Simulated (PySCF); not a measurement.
**MH anions for M along the halogens**

PBE0 with double-zeta basis sets in PySCF, for the lowest determinant that a PBE0 search found; no spin–orbit coupling. De refers to high-spin ground-configuration atoms (the charge goes to the atom of lower measured ionisation energy or higher electron affinity, which is not always the lowest computed limit). A positive dipole points towards H; it is taken about the centre of mass and depends on that origin.

```tsv
M	basis	charged atom	state (unpaired electrons)	Re (Å)	ωe (cm⁻¹)	De (eV)	μ (D)
Br	aug-cc-pVDZ/aug-cc-pVDZ-PP	Br−	doublet (σ ↑)	2.093	499	0.26	-2.57
I	aug-cc-pVDZ/aug-cc-pVDZ-PP	I−	doublet (σ ↑)	2.328	524	0.24	-2.44
At	aug-cc-pVDZ/aug-cc-pVDZ-PP	At−	doublet (σ ↑)	2.334	579	n/a	-2.48
```

The shortest bond is that of HBr⁻ (2.093 Å), the longest that of HAt⁻ (2.334 Å).

Down a group the atoms grow and get heavier, so bonds lengthen and wavenumbers fall; the exceptions here are the higher wavenumber at I, At. Relativity and the filled 4f shell contract the atoms of the sixth period.

Weak bonds: HBr⁻, HI⁻. Basis-set superposition, not corrected here, can be much of De in a small basis, most of all at correlated wavefunction levels. Spin–orbit coupling is left out. For an ion De counts to the pair picked by the measured ionisation energies or electron affinities, which need not be the lowest pair at this level. The highest Kohn–Sham level is positive in some of these anions. Much of that is self-interaction error, but it also means that the finite basis helps to hold the extra electron. States were picked by a PBE0 search and need not be the measured ground states.
